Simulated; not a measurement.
Problem. Successive ionisation energies (eV) of one element, from differences of total energies of ions in their ground configurations, starting at charge 88: 12570.4, 29043, 29467, 29881, 30444, 30875, 31298, 31882, 32280, 131653, 133332. Calculated with a radial shooting solver on a logarithmic mesh with Libxc functionals: non-relativistic Kohn-Sham, PBE, spin-polarised, spherical densities, point nucleus; open shells are filled with parallel spins first (spin-orbit coupling, left out, can overturn this in heavy ions); relativity is left out, which matters for an element this heavy. Which element is it?

Solution. Einsteinium (Z = 99). The first species listed is Es88+ in [Ne] 3s1, the last Es98+ in 1s1.

Timing: 11 timed runs behind this took 0.04 to 0.12 s of wall time each (median 0.09 s), on one thread (processor not recorded).
